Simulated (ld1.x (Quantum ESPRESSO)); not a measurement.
## Logarithmic derivatives: Fe (Z = 26), PAW

ld1.x (Quantum ESPRESSO) 7.5 input, shortened:

```
&input
   title='Fe', zed=26., rel=1, dft='PZ', iswitch=3,
   config='[Ar] 3d6 4s2 4p0 4f-2'
 /
 &inputp
   pseudotype=3, lpaw=.true., tm=.true., lloc=-2, rcloc=2.60,
   nlcc=.false.,
   which_augfun='PSQ', rmatch_augfun_nc=.true.
 /
7
4S  1  0   2.00   0.00  2.20  2.35  0.0
4S  1  0   0.00   3.60  2.20  2.35  0.0
4P  2  1   0.00   0.00  2.60  3.60  0.0
4P  2  1   0.00   0.45  2.60  3.60  0.0
3D  3  2   6.00   0.00  1.35  1.45  0.0
3D  3  2   0.00   3.05  1.35  1.45  0.0
4F  4  3  -2.00   0.20  3.05  4.05  0.0
 &test
   configts(1)='3d6 4s2 4p0'
 /
```

The phase is arctan(r·u′/u) with u = r·R(r), unwrapped; energies in Ry, scanned from -3 to 5 Ry. A pole is an energy at which the radial function vanishes at the test radius. The pseudo phase is shifted by a multiple of π to meet the all-electron one at the reference energy, and phase errors are pseudo minus all-electron; the curves can meet again beyond the range given. Levels narrower than the energy grid can be missing from the lists of poles. n/a: not evaluated, since a narrow level or a reset projector energy made the automatic matching unsafe.

For each channel, where are the poles, and over which energies does the pseudopotential scatter like the atom?

```
channel  radius (bohr)  reference energy (Ry)  poles, all-electron  poles, pseudo  unbroken range about the reference energy with phases within 0.05 rad  phase error 1 Ry above the reference energy (rad)
      s           4.42                  -0.40          -0.23, 2.05    -0.23, 2.04                                                        the whole range                                             -0.002
      p           4.42                  -0.11           0.27, 2.60     0.27, 2.48                                                              below 3.0                                             -0.001
      d           4.42                  -0.57           1.15, 3.64     1.15, 3.64                                                                    n/a                                                n/a
      f           4.42                   0.20           1.76, 4.21           2.08                                                              below 0.8                                             +0.055
```

Phases in the s channel:

| E (Ry) | all-electron | pseudo |
| --- | --- | --- |
| -3.00 | 1.433 | 1.433 |
| -2.52 | 1.419 | 1.419 |
| -2.04 | 1.398 | 1.398 |
| -1.56 | 1.365 | 1.365 |
| -1.08 | 1.297 | 1.297 |
| -0.60 | 0.876 | 0.875 |
| -0.12 | -1.664 | -1.664 |
| 0.36 | -1.958 | -1.959 |
| 0.84 | -3.620 | -3.623 |
| 1.32 | -4.520 | -4.521 |
| 1.80 | -4.670 | -4.670 |
| 2.28 | -4.747 | -4.747 |
| 2.76 | -4.824 | -4.824 |
| 3.24 | -4.979 | -4.979 |
| 3.72 | -6.331 | -6.330 |
| 4.20 | -7.611 | -7.612 |
| 4.68 | -7.754 | -7.755 |

The calculation behind this took 2.3 s (wall time) on one thread (processor not recorded).
